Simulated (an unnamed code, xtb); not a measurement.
**Relative energy of two isomers of C2H6AlO**

Structure X: `C[O][Al][CH3]`, a doublet. Structure Y: `C[CH2][Al][OH]`, a doublet. Both are isolated molecules in the gas phase, relaxed with B3LYP/6-31G*; the shapes shown needn't be the lowest conformers.

X (Å):

```csv
atom,x (Å),y (Å),z (Å)
C,0.7319,-1.8798,-2.0781
C,0.8888,1.4799,0.9431
Al,1.7285,0.2499,-0.3780
O,0.6405,-0.8549,-1.1199
H,0.3957,-2.8316,-1.6451
H,1.7560,-2.0210,-2.4546
H,0.0838,-1.6531,-2.9355
H,0.3824,0.8933,1.7202
H,1.6187,2.1404,1.4212
H,0.1342,2.0979,0.4398
```

Y (Å):

```yaml
atoms:
  - { symbol: C, position_ang: [1.1066, -1.4079, -1.5479] }
  - { symbol: C, position_ang: [0.2817, -0.3488, -0.8046] }
  - { symbol: Al, position_ang: [-1.4626, -0.9277, -0.0018] }
  - { symbol: O, position_ang: [-2.3122, 0.3372, 0.8162] }
  - { symbol: H, position_ang: [0.5543, -1.8322, -2.3949] }
  - { symbol: H, position_ang: [2.0397, -0.9877, -1.9469] }
  - { symbol: H, position_ang: [1.3817, -2.2426, -0.8920] }
  - { symbol: H, position_ang: [0.0331, 0.4923, -1.4689] }
  - { symbol: H, position_ang: [0.8571, 0.0840, 0.0275] }
  - { symbol: H, position_ang: [-3.1634, 0.1604, 1.2371] }
```

**Question.** Estimate E(Y) − E(X) at the level CCSD(T)/def2-SVP + ΔMP2/def2-TZVPP.

**Answer.** Calculated at CCSD(T)/def2-SVP + ΔMP2/def2-TZVPP: E(Y) − E(X) = −10.0 kcal/mol, so structure Y lies lower.

Level by level:

```
                             level      geometry  E(Y) − E(X) (kcal/mol)  departure from the last row (kcal/mol)  job, with rough time for the two
                          GFN2-xTB      GFN2-xTB                      −4.9                                    +5.1                      optimisation
                         HF/STO-3G      GFN2-xTB                      +5.1                                   +15.1              single point, 0.44 s
                r2SCAN-D4/def2-SVP      GFN2-xTB                      −7.3                                    +2.7               single point, 9.9 s
                      B3LYP/6-31G*  B3LYP/6-31G*                      −3.4                                    +6.6             optimisation, 6.3 min
                       HF/def2-SVP  B3LYP/6-31G*                      −5.1                                    +4.9           part of the CCSD(T) run
                      MP2/def2-SVP  B3LYP/6-31G*                      −9.3                                    +0.8           part of the CCSD(T) run
                  CCSD(T)/def2-SVP  B3LYP/6-31G*                      −8.1                                    +1.9                      single point
CCSD(T)/def2-SVP + ΔMP2/def2-TZVPP  B3LYP/6-31G*                     −10.0                                                        single point, 68 s
```

As drawn, Y has 1 C–C, 1 O–H in place of 1 C–O, 1 C–H.

HF/STO-3G puts the two in the other order. The largest departure from CCSD(T)/def2-SVP + ΔMP2/def2-TZVPP is that of HF/STO-3G, 15.1 kcal/mol. The last row adds to CCSD(T) the change of the MP2 difference between the two basis sets, here −1.9 kcal/mol.

With harmonic frequencies from B3LYP/6-31G* (ideal gas, rigid rotor, one conformer each, 200 K, 1 atm): on the last row, ΔE + ΔZPE = −9.9 kcal/mol. A mode under 50 cm⁻¹ makes harmonic enthalpies and free energies unreliable, so none is given.

Open shells are spin-unrestricted. The correlated steps freeze 8 core orbitals. Run with the unnamed code, xtb 6.7.1; the last row on 1 thread of Arm Neoverse V1 on a shared host.
